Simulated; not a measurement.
Problem. Predict a relaxed structure of tetramethylammonium tetrafluoroborate, `C[N+](C)(C)C.F[B-](F)(F)F`, charge 0, singlet, at PBE-D4/def2-SVP.

Solution. 
```xyz
22

C     0.134   -2.300   -0.449
N     0.046   -0.835   -0.166
C    -0.169   -0.079   -1.454
C     1.327   -0.365    0.477
C    -1.110   -0.567    0.765
H     0.964   -2.485   -1.155
H     0.322   -2.841    0.497
H    -0.818   -2.643   -0.893
H    -1.074   -0.482   -1.944
H    -0.302    0.993   -1.208
H     0.715   -0.230   -2.099
H     1.431   -0.869    1.454
H     2.167   -0.640   -0.187
H     1.272    0.734    0.603
H    -0.960   -1.162    1.683
H    -2.042   -0.875    0.256
H    -1.126    0.515    0.997
F     0.965    2.557   -0.259
B    -0.157    2.869    0.574
F    -0.024    2.092    1.768
F    -0.234    4.216    0.845
F    -1.327    2.396   -0.106
```
 This is one stationary point.

Run time: the PBE-D4/def2-SVP relaxation behind this (22 atoms in its input) took 43 s of wall time on 4 threads of Arm Neoverse V2. The host was shared, so the time is rough. The program was a development build.
